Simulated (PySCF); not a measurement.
A species of formula C7H14Si has this rotational fingerprint, computed with PBE0-D3(BJ)/def2-SVP geometry optimisation, gas phase (PySCF):

* Rotational constants: A = 2754, B = 827.5, C = 693.3 MHz
* Dipole components: |μa| = 0.28 D, |μb| = 0.50 D, |μc| = 0.15 D
* Inertial defect: -65.22 u·Å²
* κ: -0.87

Task: Which candidate fits, each taken in the one conformer that was computed?
A. `[CH2:1]=[CH:2][CH2:3][C@H:4]1[CH2:5][CH2:6][SiH2:7][CH2:8]1` with C1–C2–C3–C4 120°, C2–C3–C4–C5 175°, C3–C4–C5–C6 176°, C4–C5–C6–Si7 -37°, C5–C6–Si7–C8 13°, C6–Si7–C8–C4 13°
B. `[CH3:1][CH:2]([CH3:3])[C@@H:4]1[CH:5]=[CH:6][CH2:7][SiH2:8]1` with C1–C2–C4–C5 -175°
C. `[CH3:1][CH:2]([CH3:3])[SiH:4]1[CH2:5][CH:6]=[CH:7][CH2:8]1` with C1–C2–Si4–C5 -171°
D. `[CH2:1]=[CH:2][C:3](=[CH2:4])[CH2:5][CH2:6][SiH2:7][CH3:8]` with C1–C2–C3–C4 -176°, C2–C3–C5–C6 77°, C3–C5–C6–Si7 -178°, C5–C6–Si7–C8 62°

Result: D. It is C=CC(=C)CC[SiH2]C, an asymmetric top, point group C1. The candidates at the same level (rigid rotor, commonest isotopes):

```json
{"SMILES": "C=CC[C@H]1CC[SiH2]C1", "A (MHz)": "3616", "B (MHz)": "903.2", "C (MHz)": "769.8", "μa (D)": "0.20", "μb (D)": "0.66", "μc (D)": "0.11", "Δ (u·Å²)": "-42.83", "point group": "C1", "rotor": "near-prolate asymmetric top"}
{"SMILES": "C=CC(=C)CC[SiH2]C", "A (MHz)": "2754", "B (MHz)": "827.5", "C (MHz)": "693.3", "μa (D)": "0.28", "μb (D)": "0.50", "μc (D)": "0.15", "Δ (u·Å²)": "-65.22", "point group": "C1", "rotor": "asymmetric top"}
{"SMILES": "CC(C)[SiH]1CC=CC1", "A (MHz)": "3127", "B (MHz)": "1123", "C (MHz)": "909.1", "μa (D)": "0.36", "μb (D)": "0.00", "μc (D)": "0.49", "Δ (u·Å²)": "-55.56", "point group": "Cs", "rotor": "asymmetric top"}
{"SMILES": "CC(C)[C@@H]1C=CC[SiH2]1", "A (MHz)": "2728", "B (MHz)": "1273", "C (MHz)": "1085", "μa (D)": "0.03", "μb (D)": "0.46", "μc (D)": "0.05", "Δ (u·Å²)": "-116.34", "point group": "C1", "rotor": "asymmetric top"}
```

`C=CC[C@H]1CC[SiH2]C1` has A 31 % too high; `CC(C)[C@@H]1C=CC[SiH2]1` has C 56 % too high; `CC(C)[SiH]1CC=CC1` has B 36 % too high. No structure here is proved a minimum.

Run times: 4 timed runs behind this (PBE0-D3(BJ)/def2-SVP geometry optimisation; inputs of 22 atoms) took 45 s to 3 min of wall time each, on one thread of various AMD EPYC, Arm Neoverse and Intel Xeon processors. The hosts were shared, so the times are rough.
